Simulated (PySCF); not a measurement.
## Zero-point energy and free energy from harmonic frequencies

System: HBeOH (H2BeO, with one H on Be and one on O), singlet, at the geometry optimised at the base level. Level: HF/cc-pVDZ, frequencies run with PySCF. Sums are taken with unrounded values, so a last digit can differ.

Electronic energy -90.716975 Eh; harmonic frequencies (cm⁻¹, unscaled): 379, 607, 609, 1235, 2211, 4294. At 298.15 K and 1 atm the ideal-gas enthalpy is -90.691278 Eh and the entropy 54.08 cal/(mol K).

**Question.** Work out the zero-point energy, the thermal part of the enthalpy and the Gibbs energy.

**Answer.** The frequencies add up to 9334 cm⁻¹; half of that over 219474.6 cm⁻¹/Eh is 0.02126 Eh = 13.34 kcal/mol (the program: 13.34). H - E - ZPE = 2.78 kcal/mol comes from translation, rotation, pV and thermally filled vibrations (RT = 0.592 kcal/mol). TS = 298.15 × 54.08/1000 = 16.12 kcal/mol = 0.02570 Eh, so G = H - TS = -90.71697 Eh.
